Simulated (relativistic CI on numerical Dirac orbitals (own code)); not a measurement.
# No⁷⁷⁺: computed level list

Computed by Dirac-Coulomb-Breit CI, orbitals from a KLI potential per configuration, a model potential for QED, unscaled Slater integrals (own radial code, finite nucleus).

CI space (outside the closed core [Ne]): 3s2 3p6 3d7, 3s2 3p5 3d8, 3s2 3p4 3d9, 3s 3p6 3d8, 3p6 3d9, 3s 3p5 3d9, 3s2 3p6 3d6 4s, 3s2 3p6 3d6 4p, 3s2 3p4 3d8 4s, 3s2 3p6 3d6 4d, 3s2 3p5 3d7 4s, 3s2 3p6 3d6 4f, 3s2 3p4 3d8 4p, 3s2 3p6 3d5 4s2, 3s2 3p5 3d7 4p, 3s2 3p6 3d6 5s. Levels of other configurations are missing.

The lowest level is 3s2 3p6 3d7 4F_9/2, with 52 % of that term; Hund's rules for 3s2 3p6 3d7 give 4F with J = 9/2, in agreement.

| No. | Configuration | Term | J | E (eV) | % | Next component (%) | jj configuration (%) |
| --- | --- | --- | --- | --- | --- | --- | --- |
| 1 | 3s2 3p6 3d7 | 4F | 9/2 | 0.00 | 52 | 41 2G | 3d5/2^3 (100) |
| 2 | 3s2 3p6 3d7 | 2P | 3/2 | 21.02 | 49 | 30 2D | 3d5/2^3 (100) |
| 3 | 3s2 3p6 3d7 | 2D | 5/2 | 33.67 | 53 | 21 4P | 3d5/2^3 (100) |
| 4 | 3s2 3p6 3d7 | 4F | 7/2 | 311.18 | 80 | 19 2G | 3d3/2^3 3d5/2^4 (100) |
| 5 | 3s2 3p6 3d7 | 4F | 9/2 | 319.08 | 41 | 38 2H | 3d3/2^3 3d5/2^4 (100) |
| 6 | 3s2 3p6 3d7 | 4P | 3/2 | 327.48 | 38 | 33 2D | 3d3/2^3 3d5/2^4 (100) |
| 7 | 3s2 3p6 3d7 | 2H | 11/2 | 330.91 | 100 |  | 3d3/2^3 3d5/2^4 (100) |
| 8 | 3s2 3p6 3d7 | 4P | 5/2 | 331.20 | 52 | 27 2D | 3d3/2^3 3d5/2^4 (100) |
| 9 | 3s2 3p6 3d7 | 2P | 1/2 | 331.90 | 52 | 48 4P | 3d3/2^3 3d5/2^4 (100) |
| 10 | 3s2 3p6 3d7 | 2F | 7/2 | 344.80 | 64 | 33 2G | 3d3/2^3 3d5/2^4 (100) |
| 11 | 3s2 3p6 3d7 | 2F | 5/2 | 350.28 | 56 | 32 2D | 3d3/2^3 3d5/2^4 (100) |
| 12 | 3s2 3p6 3d7 | 2D | 3/2 | 380.43 | 89 | 7 2P | 3d3/2^3 3d5/2^4 (100) |
| 13 | 3s2 3p6 3d7 | 4F | 5/2 | 632.05 | 71 | 25 2D | 3d3/2^2 3d5/2^5 (100) |
| 14 | 3s2 3p6 3d7 | 4P | 3/2 | 639.66 | 37 | 36 4F | 3d3/2^2 3d5/2^5 (100) |
| 15 | 3s2 3p6 3d7 | 2H | 9/2 | 643.50 | 55 | 38 2G | 3d3/2^2 3d5/2^5 (100) |
| 16 | 3s2 3p6 3d7 | 2G | 7/2 | 647.45 | 48 | 35 2F | 3d3/2^2 3d5/2^5 (100) |
| 17 | 3s2 3p6 3d7 | 4P | 1/2 | 647.74 | 52 | 48 2P | 3d3/2^2 3d5/2^5 (100) |
| 18 | 3s2 3p6 3d7 | 2D | 5/2 | 687.92 | 62 | 24 2F | 3d3/2^2 3d5/2^5 (100) |
| 19 | 3p5 3d8(3F) | 4G° | 11/2 | 841.56 | 85 | 15 2H° | 3p3/2^3 3d5/2^4 (100) |
| 20 | 3p5 3d8(1D) | 2D° | 5/2 | 860.13 | 55 | 18 2F° | 3p3/2^3 3d5/2^4 (100) |
| 21 | 3p5 3d8(1D) | 2F° | 7/2 | 862.26 | 52 | 40 4D° | 3p3/2^3 3d5/2^4 (100) |
| 22 | 3p5 3d8(3F) | 4F° | 9/2 | 869.79 | 56 | 38 2G° | 3p3/2^3 3d5/2^4 (100) |
| 23 | 3p5 3d8(1D) | 2P° | 1/2 | 890.00 | 57 | 28 2S° | 3p3/2^3 3d5/2^4 (100) |
| 24 | 3p5 3d8(3F) | 2F° | 7/2 | 910.67 | 44 | 40 4D° | 3p3/2^3 3d5/2^4 (99) |
| 25 | 3p5 3d8(1S) | 2P° | 3/2 | 913.45 | 61 | 13 4D° | 3p3/2^3 3d5/2^4 (100) |
| 26 | 3p5 3d8(3F) | 2D° | 5/2 | 915.01 | 58 | 17 2F° | 3p3/2^3 3d5/2^4 (100) |
| 27 | 3p5 3d8(1S) | 2P° | 3/2 | 929.73 | 45 | 28 2D° | 3p3/2^3 3d5/2^4 (99) |
| 28 | 3s2 3p6 3d7 | 2D | 3/2 | 963.22 | 48 | 30 4F | 3d3/2 3d5/2^6 (100) |
| 29 | 3p5 3d8(3F) | 4G° | 9/2 | 1163.61 | 63 | 23 2G° | 3p3/2^3 3d3/2^3 3d5/2^5 (100) |
| 30 | 3p5 3d8(3F) | 4F° | 7/2 | 1172.21 | 33 | 29 4D° | 3p3/2^3 3d3/2^3 3d5/2^5 (100) |

Energies count from the lowest computed level; ° marks odd parity. Percentages are summed over parent terms; the parents shown are those of the largest component, closed shells are left out there. Filled j subshells are mostly left out of the jj labels.

The mean weight of the leading LS term, summed over parents, in these 30 levels is 57 %, and that of the leading jj configuration (from the same eigenvectors) 100 %, so jj coupling describes them better and the LS labels are nominal.

At this charge energies of transitions that change n are usually good to better than 1 %, and those within a shell (Δn = 0) to a few per cent.

LS names give the leading component of a level, which can be under half, so a name can repeat, a term be missing and a line seem to break the LS rules.

Timing: the calculation behind this took 1.8 s on one thread (processor not recorded).
